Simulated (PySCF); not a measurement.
C6H10S (charge -1 and doublet state).
Geometry (GFN2-xTB, Å), atoms numbered from 1 in this order:
```
atom  x, y, z in Å
C1    -1.025    1.885   -0.417
C2    -1.035    0.684    0.182
C3    -0.306   -0.517   -0.316
C4    -1.091   -1.811   -0.131
C5     0.944   -0.452    0.519
C6     2.000    0.505    0.062
S7     1.044   -1.150    2.057
H8    -0.613    2.019   -1.406
H9    -1.408    2.773    0.063
H10   -1.456    0.582    1.174
H11   -0.044   -0.385   -1.378
H12   -0.538   -2.653   -0.548
H13   -2.065   -1.747   -0.619
H14   -1.231   -1.992    0.932
H15    1.602    1.526   -0.033
H16    2.394    0.223   -0.924
H17    2.824    0.522    0.774
```

The hyperfine couplings belong to this conformer and change with its torsions.

Identity: `C=C[C@H](C)[C](C)[S-]` [radical] (charge -1).

Method: UKS B3LYP, pcH-1 on C H S, non-relativistic, mean-field spin-orbit, GIAO (PySCF). Whether the extra electron is bound in the gas phase wasn't checked; a finite basis holds it in any case. The geometry wasn't refined by DFT: couplings that depend on bond lengths, twists or pyramidal angles can differ widely from those at the functional's own minimum, by a factor of two or more for some ions and for spin on atoms past the first row. Stability of the SCF solution: not tested.

The largest Mulliken spin populations are on C5 (+0.52), S7 (+0.32) and C1 (+0.13). The angles at C5 add up to 358.8°, so it is planar.

Task: McConnell's relation a(H) = Q·ρ ties the coupling of a proton on a planar π carbon to the spin population of that carbon. What Q do the computed values give?

Result: 
```json
{"H": "H8", "C": "C1", "ρ(C)": "+0.129", "a(H) (G)": "-1.86", "a/ρ (G)": "-14.4"}
{"H": "H9", "C": "C1", "ρ(C)": "+0.129", "a(H) (G)": "-1.82", "a/ρ (G)": "-14.1"}
```

These protons share one ρ (within 0.01), so their mean ratio, Q = -14.2 G, is no test of linearity. In McConnell's picture π spin on carbon polarises the C–H bond and leaves opposite spin at the proton, which makes Q negative, as found here.

Task: How do the β-proton couplings of this frozen conformer go with θ, the angle between the C–H bond and the normal to the plane of the spin centre's three neighbours, both seen down the bond from centre to carbon?

Result: 
```
β H  on  centre  θ (°)  cos²θ   a (G)
H11  C3      C5     61   0.24   +8.30
H15  C6      C5     28   0.78  +18.95
H16  C6      C5     33   0.71  +15.17
H17  C6      C5     88   0.00   +0.55
```

Fitting the Heller–McConnell form a = ρ(B0 + B2 cos²θ), with Mulliken ρ = 0.52, gives B0 = 2.9 G and B2 = 41.3 G, with a largest miss of 1.6 G. By this fit the coupling would be 22.9 G at θ = 0° and 1.5 G at 90°.

Task: What would the freely rotating methyl group on C6 show?

Result: Three equal couplings, a 1:3:3:1 quartet. The mean of the three values of this geometry estimates the splitting: 11.6 G, or 32.5 MHz (three bonds 120° apart have a mean cos²θ of 1/2 at any torsion).

Couplings in gauss use g_iso = 2.0086.

On one thread, Arm Neoverse V2 (aarch64), shared host with 96 logical CPUs at a one-minute load of 26, this took 74 s (grids of density and orbitals included) and 1.1 GiB of memory at its peak.
